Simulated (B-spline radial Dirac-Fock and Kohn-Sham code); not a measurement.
# Electron momentum distribution of Ra⁶⁴⁺: Compton profiles

System: the Ra⁶⁴⁺ ion, 1s2 2s2 2p6 3s2 3p6 3d6.

Model: the impulse approximation on configuration-average Dirac-Fock orbitals. Program: a radial B-spline solver. pz is in atomic units of momentum; subshell profiles are per electron, for a selection of subshells; open shells are spread over both j values by their weights.

```
 pz   J total   J 3s1/2   J 3p3/2   J 3d3/2   J 3d5/2
  5    0.5926    0.0385    0.0358    0.0241    0.0248
  7    0.5425    0.0260    0.0323    0.0239    0.0246
 10    0.4500    0.0122    0.0236    0.0227    0.0232
 15    0.2999   0.00518   0.00911    0.0177    0.0177
 20    0.1963   0.00490   0.00293    0.0111    0.0108
 30   0.09315   0.00216   0.00182   0.00307   0.00278
 40   0.04861  0.000480   0.00130  0.000761  0.000642
 60   0.01689  0.000161  0.000324  6.10e-05  4.49e-05
100  0.003958  8.26e-05  2.17e-05  1.47e-06    < 1e-6
```

Problem. What is the peak value J(0), and which subshell contributes most to it?

Solution. J(0) = 0.6473. The 3p3/2 subshell gives the largest part, 23 %.

Mean momentum ⟨p⟩ by subshell (a.u.): 1s1/2 102, 2s1/2 36.7, 2p1/2 47.7, 2p3/2 39.5, 3s1/2 19.2, 3p1/2 22.8, 3p3/2 20.4, 3d3/2 24.3, 3d5/2 23.6.

Values without a named source are computed, but for edge energies of neutral atoms, which are taken from tables.
